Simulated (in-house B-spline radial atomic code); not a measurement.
Whole-atom quantities along the 15-electron series, configuration 1s2 2s2 2p6 3s2 3p1/2(2) 3p3/2(1). Breit and QED terms are first order and not part of the total energy; the density at the nucleus is averaged over the nuclear charge. Computed with a radial B-spline atomic code at the basis-set limit: Dirac-Hartree-Fock, jj configuration that fills j = l - 1/2 first, finite nuclei.

```
  ion    Z  E/Z² (Eh)  Σ<r²> (bohr²)  n(0)/Z³ (bohr⁻³)  Lamb diamagnetic shielding (ppm)  repulsion over attraction  Breit energy (eV)  self-energy (eV)  vacuum polarisation (eV)
Ra73+   88    -2.3597        0.15122            5.7621                           8582.34                   0.031078             689.63            752.22                    -168.6
Ac74+   89    -2.3686         0.1467            6.0699                           8742.47                   0.030648             717.05            788.52                   -179.63
Th75+   90    -2.3775        0.14234            6.3002                            8905.1                   0.030227             745.29             826.4                   -191.12
Pa76+   91          ?              ?                 ?                                 ?                          ?                  ?                 ?                         ?
 U77+   92     -2.396        0.13408            6.8961                           9241.74                   0.029403             804.54            907.36                   -216.59
Np78+   93    -2.4055        0.13016            7.3288                            9416.8                   0.028996             835.67            950.67                   -230.89
Pu79+   94          ?              ?                 ?                                 ?                          ?                  ?                 ?                         ?
Am80+   95     -2.425        0.12272             7.975                           9776.31                   0.028209             900.72            1043.3                   -261.44
Cm81+   96    -2.4351        0.11918            8.4753                           9964.13                   0.027819             934.94           1092.83                   -278.72
Bk82+   97    -2.4453        0.11576             8.929                           10155.9                   0.027437              970.2           1144.56                    -296.9
Cf83+   98    -2.4558        0.11245            9.3835                           10352.2                   0.027059            1006.58           1198.58                   -316.19
Es84+   99    -2.4665        0.10924            9.8903                           10553.9                   0.026686            1044.16           1255.03                   -336.86
Fm85+  100          ?              ?                 ?                                 ?                          ?                  ?                 ?                         ?
Md86+  101    -2.4885        0.10313            10.972                           10973.7                   0.025953            1123.02            1375.8                   -382.38
```

(1) Fill in the row of Pa76+.

(2) Fill in the row of Pu79+.

(3) Fill in the row of Fm85+.

(4) With what power of Z does the column «Σ<r²> (bohr²)» change over this range?

Answers

(1) E/Z² (Eh): -2.3867; Σ<r²> (bohr²): 0.13814; n(0)/Z³ (bohr⁻³): 6.6671; Lamb diamagnetic shielding (ppm): 9072.34; repulsion over attraction: 0.02981; Breit energy (eV): 774.5; self-energy (eV): 866.01; vacuum polarisation (eV): -203.67.

(2) E/Z² (Eh): -2.4151; Σ<r²> (bohr²): 0.12638; n(0)/Z³ (bohr⁻³): 7.589; Lamb diamagnetic shielding (ppm): 9593.91; repulsion over attraction: 0.028601; Breit energy (eV): 867.64; self-energy (eV): 995.94; vacuum polarisation (eV): -245.52.

(3) E/Z² (Eh): -2.4774; Σ<r²> (bohr²): 0.10614; n(0)/Z³ (bohr⁻³): 10.397; Lamb diamagnetic shielding (ppm): 10760.7; repulsion over attraction: 0.026318; Breit energy (eV): 1082.93; self-energy (eV): 1314.03; vacuum polarisation (eV): -358.8.

(4) A fit of the logarithm of its size against log Z from Z = 88 to 101 has slope -2.78. Unscreened non-relativistic hydrogenic orbitals would give -2.

Time and hardware: 14 timed runs behind this needed 0.14 to 0.24 s of wall time each (median 0.19 s), on one thread (processor not recorded).
